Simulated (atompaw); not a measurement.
**Cm: PAW (atompaw) pseudisation with LDA (PW92), scalar-relativistic reference atom.**

* Element: curium
* Generator: atompaw 4.2.0.5
* Type: PAW
* Functional: LDA (PW92)
* Relativity: scalar-relativistic
* Frozen core: [Xe] 4f14 5d10
* Valence charge: 18
* Reference configuration: 5f7 6s2 6p6 6d1 7s2 7p0
* Partial waves: 6s (bound): rc 2.10 bohr; 7s (bound): rc 3.00 bohr; 6p (bound): rc 2.90 bohr; 7p (bound, empty): rc 2.50 bohr; 6d (bound): rc 3.00 bohr; 6d channel at 4.1 Ry: rc 3.00 bohr; 5f (bound): rc 1.55 bohr; 5f channel at 2.85 Ry: rc 1.55 bohr
* Local potential: bessel scheme, radius 2.50 bohr
* Core correction: smooth core density matched at 3.00 bohr
* Augmentation charge: sinc compensation charge, radius 2.50 bohr; PAW radius 3.00 bohr; waves and projectors: modrrkj vanderbiltortho

Poles of the logarithmic derivatives, all-electron (AE) and pseudo (PS). s: poles at -4.1, 2.0 (AE) and -4.1, 1.9 (PS) Ry. p: poles at -1.8, 3.8 (AE) and -1.8, 3.6 (PS) Ry. d: poles at 0.7 (AE) and 0.7 (PS) Ry. f: poles at -0.5, 3.7 (AE) and -0.3 (PS) Ry. Test radius 3.02 bohr.

- Cutoffs needed: 70 Ry and 110 Ry (the cutoffs (Ry, on a coarse ladder) from which the occupation-weighted sum of valence levels, in a spherical-Bessel basis at the reference potential, stays within 10 and 1 mRy of its value at 400 Ry)
- Ghost test: no extra level below or beside the all-electron valence levels (s, p, d, f tested) (spherical-Bessel basis up to 400 Ry, 20 bohr box)
- Lowest eigenvalue of the overlap operator: 0.65 (s channel)
- Overlap eigenvalues printed by atompaw (projector basis): 0.391, 0.443, 1.33, 2.91, 3.39, 3.52, 20.8, 37.9
- Share of each valence orbital outside the PAW sphere: 6s 0 %, 7s 70 %, 6p 3 %, 7p 94 %, 6d 45 %, 5f 2 %

The atompaw run behind this needed 14 s of wall time on one thread (processor not recorded).
